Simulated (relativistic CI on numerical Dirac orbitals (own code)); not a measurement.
**Radial parameters of Md⁶⁹⁺**

Computed by Dirac-Coulomb-Breit CI, orbitals from a KLI potential per configuration, model QED (radiative potential, 1s self-energy scaled to tabulated hydrogen-like ionisation energies), unscaled Slater integrals (own radial code, finite nucleus).

Slater integrals F^k, G^k are unscaled and averaged over j, outside the closed core [Ar] 3d10; ζ comes from projecting the Hamiltonian with its Breit term on Σ l·s of the shell.

- 4s2 4p2: F^2(4p,4p) = 381330, ζ(4p) = 2.8294e+06 cm⁻¹; <r>(4p) = 0.2608, <r^2>(4p) = 0.07754 (bohr units).
- 4s2 4p 4d: ζ(4p) = 2.8317e+06, F^2(4p,4d) = 378020, G^1(4p,4d) = 460470, G^3(4p,4d) = 296200, ζ(4d) = 329300 cm⁻¹; <r>(4p) = 0.2609, <r^2>(4p) = 0.07757, <r>(4d) = 0.2596, <r^2>(4d) = 0.07728 (bohr units).
- 4s 4p3: F^2(4p,4p) = 381340, G^1(4s,4p) = 497090, ζ(4p) = 2.8278e+06 cm⁻¹; <r>(4s) = 0.2487, <r^2>(4s) = 0.0699, <r>(4p) = 0.2608, <r^2>(4p) = 0.07754 (bohr units).

Averages of the first 10 configurations, taken without configuration mixing, which lowers the lowest level and can move excited configurations by several eV; other configurations of the list can lie among them:

```tsv
Configuration	Parity	States	Average energy above the lowest level (eV)
4s2 4p2	even	15	700.1
4s2 4p 4d	odd	60	1197.7
4s 4p3	odd	40	1230.8
4s2 4d2	even	45	1700.4
4p4	even	15	1778.8
4s2 4p 4f	even	84	1531.4
4s 4p2 4d	even	300	1721.1
4s2 4f2	even	91	2365.1
4s 4p2 4f	odd	420	2055.0
4p2 4d2	even	675	2749.5
```

The calculation behind this took 1 s of wall time on one thread (processor not recorded).
